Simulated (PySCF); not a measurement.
A series of derivatives of C1C[SiH2]N[SiH2]1

Parent skeleton `[CH2:1]1[CH2:2][SiH2:3][NH:4][SiH2:5]1`; one hydrogen on atom 4 is replaced by X. Hydrogens on one atom are averaged.

[PySCF 2.14: structure optimised with GFN2-xTB; NMR shieldings at PBE0/pcSseg-1/GIAO; non-relativistic; fast rotation and ring inversion assumed for equivalent nuclei; no solvent; single conformer]

Referencing at the same level of theory: TMS for ¹³C (186.93 ppm) and ²⁹Si (349.16 ppm) and ¹H (31.72 ppm); ¹⁵N (267.73 ppm) vs NH3.

Parent (X = H): C1/C2 7.7, Si3/Si5 -21.6, N4 7.7, H(C1)/H(C2) 1.15, H(Si3)/H(Si5) 4.99 ppm. Effects are Δδ = δ(X) − δ(H), positive for deshielding.

Order these by the shift of N4, most shielded first.
A. X = cBu
B. X = allyl
C. X = iPr
D. X = vinyl
E. X = CHO
F. X = CH3

Results:

F (+1.7 ppm), B (+19.5 ppm), C (+35.1 ppm), A (+38.3 ppm), D (+64.7 ppm), E (+118.3 ppm).

Experimental scales use liquid or dissolved standards, which lie at an offset from isolated NH3 (liquid NH3: subtract about 20 ppm).

Timing: 9 timed runs behind this (PBE0/pcSseg-1 NMR shielding; inputs of 14 to 24 atoms) took 16 to 78 s of wall time each (median 39 s), on one thread of Arm Neoverse V1 or Arm Neoverse V2 (where recorded). Some hosts were shared with other jobs.
